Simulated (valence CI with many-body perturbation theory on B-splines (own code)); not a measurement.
E1 line list for No LXXXIX

Computed by relativistic CI+MBPT: four valence electrons over a frozen Dirac-Fock core [Ne], radial functions for each j: 11 s, 11 p, 10 d, 8 f, 5 g, 2 h, with the one-electron correlation potential Σ1 (screened to all orders), the two-electron term Σ2, the three-electron term Σ3, Breit, model QED; selected single and double excitations, second order for the rest, scaled by the run's own slope (own B-spline code, finite nucleus).

No measured spectrum was set against this ion. As an estimate, large intervals hold to a few tenths of a per cent, small ones and those within an open d or f shell to about a per cent. Among the levels kept, up to 640 cm⁻¹ of a level comes from second order outside the variational space, and about a tenth of that is noise between levels of different J, which matters for small intervals.

Lines 201 to 250 of 523 in falling wavelength, among levels below 53225 × 10³ cm⁻¹, chosen from the strongest by gf and those to the six lowest levels. Wavelengths and rates use the calculated energies. Electric multipoles are in the length gauge, E1 and E2 with the static RPA response of the core. Weak lines are less certain than strong ones. Lines between different terms over intervals too small for the method are left out, as are lines whose strength nearly cancels. The highest levels of a list are the least certain.

Levels are named by their leading jj configuration (3d3/2^4 stands for four electrons in 3d with j = 3/2), which in mixed levels can hold well under half, so a name can repeat and another be missing. Letters in brackets count levels of one name in rising energy.

```csv
λ vac (Å),Upper,Lower,A (s⁻¹),log gf,Branch %
6.040,(3s 3p3/2^2 3d3/2) J=4,(3s^2 3p3/2 3d3/2) J=3,2.55e+13,0.10,49.6
6.037,(3p1/2 3p3/2^2 3d3/2) J=3,(3s 3p1/2 3p3/2 3d3/2) J=2 [d],3.24e+12,-0.91,4.2
6.037,(3p1/2 3p3/2^2 3d3/2) J=0,(3s 3p1/2 3p3/2 3d3/2) J=1 [c],4.09e+13,-0.65,64.8
6.023,(3s 3p3/2^2 3d5/2) J=2 [a],(3s^2 3p3/2 3d5/2) J=1,3.23e+12,-1.06,13.8
6.018,(3s 3p3/2^2 3d3/2) J=1 [a],(3s 3p1/2 3p3/2^2) J=1 [b],1.75e+13,-0.55,36.5
6.017,(3s 3p1/2 3p3/2 3d5/2) J=3 [b],(3s^2 3p1/2 3d5/2) J=3,5.06e+12,-0.72,75.1
6.013,(3s 3p1/2 3p3/2^2) J=3,(3s^2 3p1/2 3p3/2) J=2,6.86e+12,-0.58,98.8
6.011,(3p1/2 3p3/2^2 3d3/2) J=3,(3s 3p1/2 3p3/2 3d3/2) J=3 [c],3.44e+12,-0.89,4.4
6.008,(3p1/2 3p3/2^2 3d3/2) J=4,(3s 3p1/2 3p3/2 3d3/2) J=3 [c],9.98e+12,-0.31,15.3
6.001,(3s 3p1/2 3p3/2 3d3/2) J=2 [a],(3s 3p1/2^2 3p3/2) J=2,4.75e+10,-2.89,2.5
5.998,(3p1/2 3p3/2^2 3d3/2) J=2 [a],(3s 3p1/2 3p3/2 3d3/2) J=2 [c],1.28e+13,-0.46,22.1
5.997,(3s 3p1/2 3p3/2 3d5/2) J=4 [b],(3s^2 3p1/2 3d5/2) J=3,3.35e+12,-0.79,74.1
5.987,(3p1/2 3p3/2^2 3d3/2) J=1 [b],(3s^2 3d3/2^2) J=0 [a],1.98e+13,-0.50,20.6
5.981,(3s 3p3/2^2 3d3/2) J=1 [c],(3s^2 3p3/2 3d3/2) J=2,2.03e+13,-0.49,22.9
5.980,(3s 3p1/2 3p3/2 3d5/2) J=2 [b],(3s^2 3p1/2 3d5/2) J=3,6.61e+12,-0.75,64.2
5.980,(3s 3p3/2 3d3/2^2) J=2 [a],(3s 3p1/2 3p3/2 3d3/2) J=2 [d],3.40e+12,-1.04,4.3
5.978,(3p1/2 3p3/2 3d3/2^2) J=2,(3p1/2^2 3p3/2 3d3/2) J=1,3.15e+12,-1.07,6.3
5.976,(3p1/2 3p3/2^2 3d3/2) J=4,(3s 3p1/2 3p3/2 3d3/2) J=3 [b],3.85e+13,0.27,59.1
5.974,(3s 3p1/2 3p3/2 3d3/2) J=2 [b],(3s^2 3p1/2 3d3/2) J=2,8.64e+11,-1.64,5.7
5.974,(3p1/2^2 3p3/2 3d5/2) J=4,(3s 3p1/2^2 3d5/2) J=3,6.72e+12,-0.49,88.3
5.974,(3p1/2 3p3/2^2 3d3/2) J=1 [a],(3s 3p1/2 3p3/2 3d3/2) J=2 [c],9.54e+12,-0.81,14.0
5.972,(3s 3p3/2^2 3d3/2) J=1 [c],(3s^2 3p3/2 3d3/2) J=1,5.50e+12,-1.05,6.2
5.972,(3s 3p3/2^2 3d5/2) J=2 [a],(3s^2 3p3/2 3d5/2) J=3,1.08e+13,-0.54,46.2
5.972,(3s 3p1/2 3p3/2 3d3/2) J=1 [a],(3s 3p1/2^2 3p3/2) J=2,8.15e+11,-1.88,58.0
5.971,(3s 3p3/2^2 3d3/2) J=2 [a],(3s 3p1/2 3p3/2^2) J=2 [b],1.91e+13,-0.29,39.6
5.971,(3s 3p3/2^2 3d3/2) J=1 [c],(3s^2 3p3/2 3d3/2) J=0,1.18e+13,-0.72,13.3
5.971,(3s 3p3/2 3d3/2^2) J=3 [b],(3s 3p1/2 3p3/2 3d3/2) J=2 [e],3.43e+13,0.11,30.0
5.970,(3s 3p3/2^2 3d5/2) J=3 [b],(3s^2 3p3/2 3d5/2) J=3,2.65e+12,-1.00,4.7
5.968,(3s 3p1/2 3p3/2 3d3/2) J=2 [e],(3s^2 3p1/2 3d3/2) J=1,2.14e+13,-0.24,19.4
5.968,(3s 3p3/2 3d3/2^2) J=1 [b],(3s 3p1/2 3p3/2 3d3/2) J=2 [f],1.52e+13,-0.61,9.4
5.967,(3s 3p3/2^2 3d5/2) J=1 [a],(3s^2 3p3/2 3d5/2) J=2,3.02e+13,-0.32,90.6
5.967,(3s 3p3/2^2 3d3/2) J=1 [b],(3s 3p1/2 3p3/2^2) J=1 [b],1.25e+13,-0.70,10.9
5.967,(3s 3p3/2 3d3/2^2) J=2 [d],(3s 3p1/2 3p3/2 3d3/2) J=2 [f],2.18e+13,-0.23,12.7
5.966,(3s 3p3/2 3d3/2^2) J=2 [b],(3s 3p1/2 3p3/2 3d3/2) J=1 [d],7.18e+12,-0.72,7.3
5.966,(3p1/2^2 3p3/2 3d5/2) J=2,(3s 3p1/2^2 3d5/2) J=2,7.47e+12,-0.70,56.2
5.962,(3s 3p3/2^2 3d5/2) J=3 [a],(3s^2 3p3/2 3d5/2) J=2,2.57e+13,-0.02,94.5
5.957,(3s 3p1/2 3p3/2 3d3/2) J=2 [b],(3s 3p1/2^2 3p3/2) J=1,1.21e+13,-0.49,80.0
5.955,(3s 3p3/2^2 3d5/2) J=2 [b],(3s^2 3p3/2 3d5/2) J=1,2.41e+13,-0.19,47.5
5.954,(3s 3p3/2 3d3/2^2) J=3 [a],(3s 3p1/2 3p3/2 3d3/2) J=2 [d],2.99e+12,-0.95,4.6
5.953,(3p1/2 3p3/2 3d3/2^2) J=1,(3p1/2^2 3p3/2 3d3/2) J=1,5.93e+12,-1.02,10.8
5.952,(3p1/2 3p3/2 3d3/2^2) J=2,(3s 3p1/2 3d3/2^2) J=3,3.50e+12,-1.03,7.0
5.951,(3s 3p3/2^2 3d5/2) J=4 [b],(3s^2 3p3/2 3d5/2) J=3,2.69e+13,0.11,28.7
5.950,(3p1/2 3p3/2^2 3d3/2) J=1 [b],(3s 3p1/2 3p3/2 3d3/2) J=2 [e],1.66e+13,-0.58,17.2
5.949,(3s 3p1/2 3p3/2 3d5/2) J=4 [c],(3s^2 3p1/2 3d5/2) J=3,1.55e+13,-0.13,90.3
5.949,(3s 3p3/2^2 3d3/2) J=1 [a],(3s 3p1/2 3p3/2^2) J=1 [a],9.67e+12,-0.81,20.2
5.947,(3s 3p1/2 3p3/2 3d3/2) J=1 [d],(3s^2 3p1/2 3d3/2) J=1,7.53e+12,-0.92,6.6
5.946,(3s 3p1/2 3p3/2 3d3/2) J=3 [a],(3s 3p1/2^2 3p3/2) J=2,9.35e+11,-1.46,57.9
5.946,(3s 3p1/2 3p3/2 3d5/2) J=3 [c],(3s^2 3p1/2 3d5/2) J=2,2.56e+13,-0.02,87.6
5.946,(3s 3p1/2 3p3/2^2) J=0,(3s^2 3p1/2 3p3/2) J=1,9.65e+12,-1.29,99.6
5.946,(3s 3p3/2 3d3/2^2) J=2 [a],(3s 3p1/2 3p3/2 3d3/2) J=1 [b],4.54e+12,-0.92,5.8
```

Problem. How does gf follow from A for the line at 5.951 Å?

Solution. gf = 1.4992 × (2J+1)_upper × A / σ², with σ = 16804918 cm⁻¹ and 2J+1 = 9: gf = 1.29.

The run behind this took 73 s of wall time on one thread of Intel Xeon 6975P-C (Granite Rapids). The host was shared with other jobs, which can slow a run.
